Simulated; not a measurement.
Task: Excited configurations of Bk XLIV: one electron is placed in a higher orbital outside [Kr] 4d10 4f7. The ground configuration is [Kr] 4d10 4f8. All-electron calculation, non-relativistic Kohn-Sham, SCAN, spin-polarised, spherical densities, point nucleus; open shells are filled with parallel spins first (spin-orbit coupling, left out, can overturn this in heavy ions); meta-GGA in the generalised Kohn-Sham scheme; relativity is left out, which matters for an element this heavy. Program: a radial shooting solver on a logarithmic mesh with Libxc functionals. Excitation = E - E(ground); binding = E(ion) - E, where the ion is the core of charge +44; n* = 44/sqrt(2 binding) in atomic units, and the quantum defect is n - n*.

outer orbital  excitation (eV)  binding (eV)     n*  quantum defect  eigenvalue (eV)  <r> (bohr)
5s                      540.30        1588.9  4.072           0.928          -1572.7      0.5743
5p                      607.68        1521.5  4.161           0.839          -1504.7      0.5791
5d                      727.66        1401.5  4.335           0.665          -1384.4      0.5850
6p                      1147.1        982.03  5.179           0.821          -972.33      0.9025
6d                      1211.2        917.91  5.357           0.643          -908.01      0.9208
6f                      1288.7        840.48  5.598           0.402          -830.32      0.9362
7p                      1441.2        687.92  6.188           0.812          -681.40       1.292
7d                      1479.4        649.79  6.367           0.633          -643.12       1.323
7f                      1525.0        604.20  6.603           0.397          -597.42       1.354

Estimate the row for 5f.

Result: excitation (eV) 877.00; binding (eV) 1252.2; n* 4.587; quantum defect 0.413; eigenvalue (eV) -1234.6; <r> (bohr) 0.5842. The Delta-SCF ionisation energy is 2129.2 eV (NIST Atomic Spectra Database: 2050 eV, theoretical). Self-interaction in the functional shifts the binding energies and quantum defects, so they are the method's values and not measured ones. Relativity is left out here, which matters for elements this heavy. Open shells are spherical and high-spin; term and fine-structure splittings are not resolved.

Time and hardware: 12 timed runs behind this needed 0.14 to 1.2 s of wall time each (median 0.15 s), on one thread (processor not recorded).
